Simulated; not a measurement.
`BO[SiH2]C#C` + PH₃ → `C#C[SiH2]P` + `BO` at 700 K and 1 bar (ligand exchange at the Si–O bond).

Gas-phase electronic energies from the program, PBE0-D4/def2-TZVP geometries. CBS: MP2 limit from def2 TZ/QZ plus the TZ coupled-cluster correction, frozen cores. This one scheme is used for every species. Each species was taken in one conformer, which may not be the lowest.

```tsv
species	CCSD(T)/CBS energy (Eh)	H − E (kJ/mol)	S (J/(mol·K))
`BO[SiH2]C#C`	-468.17507	241.4	460.5
PH₃	-342.72256	91.5	248.3
`C#C[SiH2]P`	-709.06864	213.4	439.4
`BO`	-101.80414	126.4	277.4
```

H − E and S are ideal-gas, rigid-rotor, harmonic terms from PBE0-D4/def2-TZVP, for one conformer and one mirror image of each species. 1 Eh = 2625.50 kJ/mol, R = 8.31446 J/(mol·K).

Task: By hand: ΔE, ΔH, ΔS and ΔG.

Result: ΔE = (-709.06864) + (-101.80414) − (-468.17507) − (-342.72256) = 0.02485 Eh = 65.2 kJ/mol. Δ(H − E) = 213.4 + 126.4 − 241.4 − 91.5 = 6.9, so ΔH = 72.1 kJ/mol. ΔS = 439.4 + 277.4 − 460.5 − 248.3 = 8.0 J/(mol·K). ΔG = 72.1 − 700 × (8.0)/1000 = 66.5 kJ/mol.

Task: By hand: the equilibrium constant, and the temperature at which ΔG would vanish if ΔH and ΔS stayed fixed.

Result: log₁₀ K = −ΔG/(RT ln 10) = -5.0. ΔG = 0 at ΔH/ΔS = 9012 K, far beyond where these terms or the molecules hold.

The number of gas molecules stays the same, so ΔS is small and ΔH decides. A doubt of 5 kJ/mol in ΔE shifts log₁₀ K by 0.4 here. Other conformers and mirror images would add mixing entropy, several J/(mol·K) or more a flexible species. Modes under 60 cm⁻¹, often nearly free rotors, make the harmonic entropy too high. These are equilibria of isolated gas molecules and say nothing of rates. Largest T1 diagnostic: 0.014 (customary marks: 0.02 for closed shells, 0.045 for open ones).

Wall times of runs on species here (4 to 10 atoms): PBE0-D4/def2-TZVP relaxation (4 runs), 2.5 to 33 s each; PBE0-D4/def2-TZVP vibrational analysis (4 runs), 8.5 s to 2.7 min each. They ran on 2 threads of Arm Neoverse V1 or Intel Xeon Platinum 8488C (where recorded). Some hosts were shared, so the times are rough. The program was a development build.
